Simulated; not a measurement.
All-electron atom: Os III in [Xe] 4f14 5d5 6p1 (not the ground configuration). Calculated with a radial shooting solver on a logarithmic mesh with Libxc functionals: scalar-relativistic Kohn-Sham, LDA (Slater exchange, Perdew-Wang correlation), spin-polarised, spherical densities, finite nucleus; open shells are filled with parallel spins first (spin-orbit coupling, left out, can overturn this in heavy ions); Fermi nuclear charge, rms radius 5.4126 fm.

Radial electron density D(r) = 4 pi r^2 rho(r):

r (bohr)  D(r) (e/bohr)  spin D(r)
0.001424          14.63  -0.000183
0.00193           22.46  -0.000276
0.002637          33.87  -0.000405
0.003574          48.66  -0.000558
0.004883          66.94  -0.000708
0.006617          85.30  -0.000770
0.00904           99.81  -0.000595
0.01225           104.5  0.0000262
0.0166            99.01    0.00142
0.02268           92.69    0.00456
0.03074           101.9     0.0129
0.042             128.2     0.0394
0.05692           140.6      0.109
0.07714           121.1      0.240
0.1054            110.0      0.354
0.1428            128.5      0.239
0.1951            108.6    -0.0280
0.2645            69.78      0.208
0.3584            78.45      0.711
0.4896            70.08      0.261
0.6636            35.92     0.0976
0.9066            20.18       1.98
1.229             12.95       3.70
1.679             5.680       3.19
2.275             2.043       1.74
3.083            0.7456      0.732
4.212            0.2042      0.204
5.708           0.02643     0.0264
7.798         0.0009083   0.000908

D(r) has 4 maxima, at r = 0.0120, 0.0547, 0.152, 0.401 bohr, and minima at 0.0231, 0.0981, 0.284 bohr, inside which lie 1.90, 11.02, 30.02 electrons.

Timing: the run behind this took 0.21 s of wall time on one thread (processor not recorded).
